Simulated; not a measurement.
Question: Name a neutral molecule of Ag, C, N, O and H with HOMO energy (B3LYP/def2-TZVPP) between -5.85 and -5.55 eV and HOMO–LUMO gap (PBE0/def2-TZVPP) between 5.20 and 5.50 eV (PBE0-D4/def2-TZVP geometry).

Answer: `CC#[N+][Ag-][OH]` (-5.67 eV, 5.24 eV). Other molecules can fit too; these were computed, each in one conformer that needn't be the lowest.

B3LYP here is the variant with VWN-RPA as its local correlation; programs differ in this.

Wall times of runs on this molecule (9 atoms): PBE0-D4/def2-TZVPP single point, 1.4 s; PBE0-D4/def2-TZVP vibrational analysis, 59 s. They ran on 4 threads of Intel Xeon 6975P-C. The hosts were shared, and the program was a development build.
